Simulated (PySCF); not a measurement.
PySCF was given this input:
```python
from pyscf import gto, scf, dft

mol = gto.Mole()
mol.atom = '''
    C     0.86122322   -1.13535914    0.29492985
    C     0.09798036   -0.11748608    0.03266726
    C    -1.35838595   -0.21495342   -0.31297309
    O     0.52682308    1.20205721    0.03648412
    H     1.86182228   -1.37808805    0.55590500
    H    -1.68024337   -1.25095872   -0.31237308
    H    -1.93910884    0.35134192    0.41227830
    H    -1.52511972    0.22173818   -1.29553065
    H     1.46315923    1.24630078    0.26010331
'''
mol.basis = 'sto-3g'
mol.spin = 1
mol.verbose = 4
mol.build()

mf = dft.UKS(mol)
mf.xc = 'tpss'
mf.kernel()
```

### Question
What is the computed dipole moment (TPSS/STO-3G (PySCF))?

### Answer
0.93 D

### Question
Give the Mulliken (on the basis functions themselves) charges in atom order at the level TPSS/STO-3G.

### Answer
C1 -0.14, C2 0.05, C3 -0.22, O4 -0.23, H5 0.07, H6 0.09, H7 0.08, H8 0.08, H9 0.22

### Question
Predict the number of basis functions from TPSS/STO-3G.

### Answer
25

These values belong to the state on which the SCF converged, which isn't shown to be the lowest.
